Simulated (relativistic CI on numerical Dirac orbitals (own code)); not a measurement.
**Fm³⁷⁺: q coefficients and field-shift factors**

Calculated at this level of theory: Dirac-Coulomb-Breit CI, separate exchange-only KLI orbitals for each configuration, derivatives by finite differences, unscaled Slater integrals, QED left out (own radial code, finite nucleus).

Configurations in the expansion (outside the closed core [Kr] 4d10 4f14): 5s2.5p, 5s.5p2, 5s2.5d, 5p3, 5s.5p.5d, 5s2.5f, 5s.5p.5f, 5p.5d2. Levels of other configurations are missing.

With x = (α/α₀)² − 1 an excitation energy changes as ω = ω₀ + qx; K = 2q/ω₀ is the relative enhancement. Terms are leading LS components, so labels can repeat. The field-shift factor is F = δν/δ⟨r²⟩ for the transition from the lowest level.

Lowest level 5s2.5p 2P°_1/2.

```csv
Level,ω₀ (cm⁻¹),q (cm⁻¹),K,F (GHz/fm²)
5s.5p2 4P_1/2,697296,197700,0.567,-7510
5s2.5p 2P°_3/2,1015451,1.539e+06,3.03,-1350
5s.5p2 4P_3/2,1623249,1.721e+06,2.12,-8790
5s.5p2 2D_5/2,1680235,1.727e+06,2.06,-8740
5s.5p2 2D_3/2,1755941,1.713e+06,1.95,-8540
5s.5p2 2P_1/2,1766970,1.702e+06,1.93,-8710
5s2.5d 2D_3/2,2128613,1.595e+06,1.5,-1440
5s2.5d 2D_5/2,2304472,1.816e+06,1.58,-1430
5p3 2P°_3/2,2440567,1.916e+06,1.57,-15900
5s.5p2 4P_5/2,2677518,3.227e+06,2.41,-9940
5s.5p.5d 4F°_3/2,2683520,1.787e+06,1.33,-8800
5s.5p.5d 4F°_5/2,2734489,1.801e+06,1.32,-8770
5s.5p2 2S_1/2,2780836,3.246e+06,2.33,-10000
```

At this charge energies of transitions that change n are usually good to better than 1 %, and those within a shell (Δn = 0) to a few per cent.
